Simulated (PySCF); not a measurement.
# Nuclear repulsion and electron count by hand

System: phosphorus nitride (NP), singlet, at a GFN2-xTB geometry. Level: PySCF with MP2/def2-TZVP. Sums are taken with unrounded values, so a last digit can differ.

Coordinates (Å):

```
atom        x        y         z
----  -------  -------  --------
N1    0.00000  0.00000  -0.99436
P2    0.00000  0.00000   0.46403
```

Q: Work out the nuclear repulsion energy and the numbers of alpha and beta electrons.

A: In atomic units each pair adds Z_i Z_j / r_ij, with r in bohr (1 bohr = 0.529177 Å).
| pair | r (Å) | r (bohr) | Z_i Z_j | term (Eh) |
|---|---|---|---|---|
| N1-P2 | 1.4584 | 2.7560 | 105 | 38.0991 |
The sum is 38.0991 Eh; PySCF gives 38.0991 Eh. The atomic numbers add up to 22, so at charge +0 there are 22 electrons; multiplicity 1 means 0 unpaired, so 11 alpha and 11 beta.
